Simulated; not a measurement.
Frontier orbitals of C$_{3}$H$_{7}$BTe, SMILES `CCB1C[Te]1`.

Total charge 0; spin multiplicity 1. Correlated methods include outer-core shells of Te, which these sets cover unevenly. Te: def2 effective core potential. Geometry: relaxed with PBE0-D4/def2-TZVP. It is one conformer, not always the lowest. Basis def2-TZVPP.

| functional | HOMO (eV) | LUMO (eV) | gap (eV) |
| --- | --- | --- | --- |
| PBE | -5.29 | -2.00 | 3.29 |
| BLYP | -5.10 | -1.82 | 3.28 |
| PBE0 | -6.23 | -1.13 | 5.10 |
| ωB97M-V | -8.25 | 0.78 | 9.03 |

Against PBE, PBE0 changes HOMO and LUMO by −0.94 and +0.87 eV, ωB97M-V by −2.96 and +2.77 eV. A gap of 3.29 eV thus becomes 9.02 eV for the same molecule, so an orbital gap means little without its functional. A positive LUMO is unbound and depends on the basis.

Wall-clock times of runs on this molecule (12 atoms): PBE0-D4/def2-TZVPP single point, 3.5 s; PBE0-D4/def2-TZVP vibrational analysis, 3.6 min. They ran on 4 threads of Arm Neoverse V2. The hosts were shared, and the program was a development build.
